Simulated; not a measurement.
`FC1(F)N[SiH2]1` + H₂ → `FC1N[SiH2]1` + H–F at 600 K and 1 bar (hydrogenolysis of a C–F bond).

Gas-phase electronic energies from the program, PBE0-D4/def2-TZVP geometries. CCSD(T)/CBS is the MP2 limit (def2-TZVPP, def2-QZVPP) plus CCSD(T) − MP2 in def2-TZVPP, frozen cores. This one scheme is used for every species.

```json
{"species": "`FC1(F)N[SiH2]1`", "CCSD(T)/CBS energy (Eh)": "-583.17434", "H − E (kJ/mol)": "164.2", "S (J/(mol·K))": "392.6"}
{"species": "H₂", "CCSD(T)/CBS energy (Eh)": "-1.17544", "H − E (kJ/mol)": "43.9", "S (J/(mol·K))": "150.8"}
{"species": "`FC1N[SiH2]1`", "CCSD(T)/CBS energy (Eh)": "-483.98117", "H − E (kJ/mol)": "180.2", "S (J/(mol·K))": "359.7"}
{"species": "H–F", "CCSD(T)/CBS energy (Eh)": "-100.39570", "H − E (kJ/mol)": "42.3", "S (J/(mol·K))": "194.0"}
```

H − E and S are ideal-gas, rigid-rotor, harmonic terms from PBE0-D4/def2-TZVP, for one conformer and one mirror image of each species. For small species the MP2-based limit differs from directly extrapolated CCSD(T) by up to some mEh (0.8 for H₂); such offsets cancel only in part. 1 Eh = 2625.50 kJ/mol, R = 8.31446 J/(mol·K).

By hand: ΔE, ΔH, ΔS and ΔG.

ΔE = (-483.98117) + (-100.39570) − (-583.17434) − (-1.17544) = -0.02709 Eh = -71.1 kJ/mol. Δ(H − E) = 180.2 + 42.3 − 164.2 − 43.9 = 14.4, so ΔH = -56.7 kJ/mol. ΔS = 359.7 + 194.0 − 392.6 − 150.8 = 10.3 J/(mol·K). ΔG = -56.7 − 600 × (10.3)/1000 = -62.9 kJ/mol.

By hand: the equilibrium constant, and the temperature at which ΔG would vanish if ΔH and ΔS stayed fixed.

log₁₀ K = −ΔG/(RT ln 10) = 5.5. ΔH and −TΔS have one sign here, so there is no such temperature.

The number of gas molecules stays the same, so ΔS is small and ΔH decides. A doubt of 5 kJ/mol in ΔE shifts log₁₀ K by 0.4 here. Other conformers and mirror images would add mixing entropy, several J/(mol·K) or more a flexible species. These are equilibria of isolated gas molecules and say nothing of rates. Largest T1 diagnostic: 0.013 (customary marks: 0.02 for closed shells, 0.045 for open ones).

ΔS is within the doubt of such terms, so its sign, and with it that verdict, could turn.

Wall-clock times of runs on species here (2 to 8 atoms): CCSD(T)/def2-QZVPP single point (2 runs), 0.15 to 0.75 s each; PBE0-D4/def2-TZVPP single point (4 runs), 0.05 to 3.7 s each; MP2/def2-QZVPP single point (2 runs), 16 to 23 s each; PBE0-D4/def2-TZVP relaxation (4 runs), 0.15 to 71 s each; CCSD(T)/def2-TZVPP single point (4 runs), 0.1 s to 2.4 min each; PBE0-D4/def2-TZVP vibrational analysis (4 runs), 0.15 s to 2.3 min each. They ran on 2 threads of Arm Neoverse V1 (where recorded). Some hosts were shared, and the program was a development build.
